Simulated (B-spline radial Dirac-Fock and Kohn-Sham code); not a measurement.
**Ionisation of each subshell: Np³⁵⁺**

System: neptunium as Np³⁵⁺ in the configuration [Kr] 4d10 4f12; nuclear rms radius 5.7436 fm (A = 237).

The run's input, task.json:

```json
{"items": [{
  "Z": 93,
  "q": 35,
  "cfg": [[1, 0, 2], [2, 0, 2], [2, 1, 6], [3, 0, 2], [3, 1, 6], [3, 2, 10], [4, 0, 2], [4, 1, 6], [4, 2, 10], [4, 3, 12]],
  "A": 237,
  "rrms": 5.7436,
  "do": ["binding"]
}]}
```

Run with: `python xray_run.py task.json out`

The computed values come from a radial B-spline solver: relaxed Dirac-Fock hole states (ΔSCF) with Breit and QED corrections and a finite nucleus. No correlation. Energies are counted from the vacuum level.

All terms are in eV, carry their sign (relaxation lowers the binding energy) and add up to the binding energy; ⟨r⟩ is the mean radius of the orbital in the initial state.

| subshell | −ε (Koopmans) | relaxation | Breit | QED | binding energy | ⟨r⟩ (bohr) |
| --- | --- | --- | --- | --- | --- | --- |
| 1s | 120723.0 | -85.59 | -497.69 | -266.23 | 119873.4 | 0.013 |
| 2s | 23772.0 | -44.39 | -62.54 | -44.44 | 23620.7 | 0.056 |
| 2p1/2 | 22949.8 | -50.06 | -103.32 | -3.77 | 22792.6 | 0.045 |
| 2p3/2 | 18902.5 | -44.02 | -54.96 | -5.91 | 18797.6 | 0.055 |
| 3s | 6946.6 | -19.06 | -12.96 | -10.56 | 6904.0 | 0.144 |
| 3p1/2 | 6574.3 | -20.51 | -21.51 | -1.26 | 6531.0 | 0.136 |
| 3p3/2 | 5625.0 | -17.51 | -10.89 | -1.65 | 5595.0 | 0.154 |
| 3d3/2 | 5042.1 | -20.81 | -9.76 | 0.65 | 5012.2 | 0.133 |
| 3d5/2 | 4851.7 | -19.81 | -6.63 | 0.18 | 4825.5 | 0.138 |
| 4s | 2611.1 | -4.07 | -3.54 | -2.96 | 2600.5 | 0.310 |
| 4p1/2 | 2441.3 | -4.26 | -5.70 | -0.34 | ? | 0.307 |
| 4p3/2 | 2178.7 | -3.24 | -2.73 | -0.46 | 2172.3 | 0.339 |
| 4d3/2 | 1907.7 | -3.57 | -2.20 | 0.16 | 1902.1 | 0.333 |
| 4d5/2 | 1858.0 | -3.24 | -1.40 | 0.03 | 1853.4 | 0.342 |
| 4f | 1502.5 | -3.90 | -0.41 | 0.11 | 1498.3 | 0.327 |

Q: Which binding energy belongs in the row of 4p1/2?

A: 2431.0 eV, the sum of the terms in that row (to rounding).

For the deepest level, K (1s), the Breit terms make up -0.415 % of the binding energy, QED -0.222 % and orbital relaxation -0.071 %.

Spin-orbit splittings: 2p 3995.1 eV, 3p 936.0 eV, 3d 186.7 eV, 4p 258.7 eV, 4d 48.67 eV.

Going to the tabulated ground configuration of the next ion removes an electron from N6,7 (4f), computed at 1498.3 eV. NIST lists 1430 ± 70 eV as the ionisation energy of this species (theoretical), -68.32 eV from the computed value, within the stated uncertainty.
